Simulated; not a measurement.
Reactions of C$_{2}$H$_{3}$F$_{3}$ (`FCC(F)F`).

Calculated with an electronic-structure code (gas phase, PBE0-D4/def2-TZVP geometries, no zero-point term in ΔE). CCSD(T)/CBS is the MP2 limit (def2-TZVPP, def2-QZVPP) plus CCSD(T) − MP2 in def2-TZVPP, frozen cores. This one scheme is used for every species. Functionals use def2-TZVPP. B3LYP here is the variant with VWN-RPA as its local correlation; programs differ in this. One conformer a species, not always the lowest. Close contacts that the SMILES don't draw, and that count in the energies: Al···F 1.96 Å in `FC[S][AlH][F]`.

```json
{"reaction": "`FCC(F)F` + ethylene → `C=CCF` + difluoromethane", "CCSD(T)/CBS(def2) (kJ/mol)": "4"}
{"reaction": "`FCC(F)F` + `COCF` → `COC(F)C(F)F` + fluoromethane", "CCSD(T)/CBS(def2) (kJ/mol)": "5"}
{"reaction": "`FCC(F)F` + `[F][AlH][SH]` → `FC[S][AlH][F]` + difluoromethane", "CCSD(T)/CBS(def2) (kJ/mol)": "?"}
{"reaction": "`FCC(F)F` + ethanol → `CCOC(F)F` + fluoromethane", "CCSD(T)/CBS(def2) (kJ/mol)": "-9"}
{"reaction": "`FCC(F)F` + H₂ → `FCCF` + H–F", "CCSD(T)/CBS(def2) (kJ/mol)": "-72"}
```

(1) Fill in the missing values. (Best estimate.)

Largest T1 diagnostic: 0.013, for `FC[S][AlH][F]`.

## Answers

(1) Computed: `FCC(F)F` + `[F][AlH][SH]` → `FC[S][AlH][F]` + difluoromethane: +11.8 kJ/mol.

Wall times of runs on species here (2 to 12 atoms): PBE0-D4/def2-TZVPP single point (14 runs), 0.05 to 4.7 s each; PBE0-D4/def2-TZVP vibrational analysis (14 runs), 0.15 s to 3.2 min each. They ran on 2 to 8 threads of various AMD EPYC and Arm Neoverse processors (where recorded). Some hosts were shared, and the program was a development build.
